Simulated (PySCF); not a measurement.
# MCd cations for M along the halogens

PBE with double-zeta basis sets in PySCF, for the lowest determinant that a PBE0 search found; no spin–orbit coupling. De refers to high-spin ground-configuration atoms (the charge goes to the atom of lower measured ionisation energy or higher electron affinity, which is not always the lowest computed limit). A positive dipole points towards Cd; it is taken about the centre of mass and depends on that origin.

```
 M               basis  charged atom  state (unpaired electrons)  Re (Å)  ωe (cm⁻¹)  De (eV)  μ (D)
 F  cc-pVDZ-PP/cc-pVDZ           Cd+      singlet (closed shell)   1.919        593     2.72   4.75
 I            def2-SVP           Cd+      singlet (closed shell)   2.591        206     2.12   5.47
At            def2-SVP           Cd+      singlet (closed shell)   2.682        176      n/a   6.24
```

The shortest bond is that of CdF⁺ (1.919 Å), the longest that of CdAt⁺ (2.682 Å).

The rows differ in basis set, which adds steps of its own.

Down a group the atoms grow and get heavier, so bonds lengthen and wavenumbers fall; this series shows no clear exception.

Spin–orbit coupling is left out, which matters for elements this heavy, above all for dissociation energies. For an ion De counts to the pair picked by the measured ionisation energies or electron affinities, which need not be the lowest pair at this level.
